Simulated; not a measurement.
Values are calculated unless marked as measured or tabulated.
Valence configurations of Sg (all share [Rn]). Code: a radial shooting solver on a logarithmic mesh with Libxc functionals. Model: scalar-relativistic Kohn-Sham, SCAN, spin-unpolarised, spherical densities, finite nucleus; meta-GGA in the generalised Kohn-Sham scheme; Fermi nuclear charge, rms radius 5.97 fm (estimated from 0.836 A^(1/3) + 0.57 fm). Energies are relative to 5f14 6d4 7s2; eigenvalues in eV.

| valence | E (eV) | e(5f) | e(6d) | e(7p) | e(7s) |
|---|---|---|---|---|---|
| 5f14 6d4 7s2 | 0.000 | -29.541 | -3.839 | - | -7.264 |
| 5f14 6d5 7s1 | 3.521 | -28.429 | -3.191 | - | -6.725 |
| 5f14 6d3 7s2 7p1 | 3.722 | -33.146 | -6.435 | -2.020 | -9.169 |
| 5f14 6d4 7s1 7p1 | 6.574 | -31.764 | -5.608 | -1.896 | -8.496 |
| 5f14 6d6 | 7.055 | -27.545 | -2.678 | - | - |
| 5f14 6d4 7p2 | 13.215 | -33.690 | -7.046 | -2.719 | - |
| 5f13.5 6d4 7s2 7p0.5 | 15.379 | -34.105 | -5.672 | -1.466 | -8.477 |
| 5f13.5 6d3 7s2 7p1.5 | 20.336 | -37.746 | -8.261 | -2.558 | -10.245 |
| 5f12.5 6d5 7s2 7p0.5 | 46.199 | -39.688 | -6.618 | -1.502 | -8.796 |
| 5f12 6d4 7s2 7p2 | 73.648 | -48.149 | -11.302 | -3.110 | -11.777 |

NIST lists [Rn] 5f14 6d4 7s2 as the ground configuration; this level of theory agrees among the configurations tried. The energies are those of spherical spin-averaged densities, not of single terms.

Cost: 10 timed runs behind this needed 0.17 to 0.19 s of wall time each (median 0.18 s), on one thread (processor not recorded).
